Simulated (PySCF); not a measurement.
Sb(Me)(TeH)2 (CH5SbTe2), SMILES [TeH][Sb]([TeH])[CH3].

The structure is a stationary point at B3LYP-D3(BJ)/def2-SVP. The structure was generated by enumeration; whether it is a known compound was not checked. The def2 effective core potentials stand for the cores of Sb, Te; spin–orbit coupling is left out.

Two levels are set side by side: TDA-PBE/def2-SVPD (PySCF) and TDA-LC-ωPBE/def2-SVPD (PySCF). Vertical, same geometry. The lowest singlet is HOMO→LUMO 91 % with PBE and HOMO→LUMO 68 %, HOMO−1→LUMO+1 21 % with the other functional; states are paired by order. Differences are taken from unrounded values.

```csv
quantity,TDA-LC-ωPBE
lowest singlet excitation (eV),3.50
lowest triplet excitation (TDA) (eV),3.00
first bright state (f over 0.05) (eV),5.11
its oscillator strength,0.40
```

Problem. What does TDA-PBE give, and how far is it from TDA-LC-ωPBE? (The exact figures need the calculation; the answer reports its results.)

Solution. 
```json
[
 {"quantity": "lowest singlet excitation (eV)", "TDA-PBE": "2.88", "TDA-PBE minus TDA-LC-ωPBE": "-0.62"},
 {"quantity": "lowest triplet excitation (TDA) (eV)", "TDA-PBE": "2.38", "TDA-PBE minus TDA-LC-ωPBE": "-0.62"},
 {"quantity": "first bright state (f over 0.05) (eV)", "TDA-PBE": "3.73", "TDA-PBE minus TDA-LC-ωPBE": "-1.39"},
 {"quantity": "its oscillator strength", "TDA-PBE": "0.07", "TDA-PBE minus TDA-LC-ωPBE": "-0.33"}
]
```

A lower first singlet is the usual sign of a functional without exact exchange. Differences between two approximate levels are no errors against the true value.

Rough cost on one machine, each run with all the roots and properties that it gave: TDA-LC-ωPBE against TDA-PBE about 3 times.
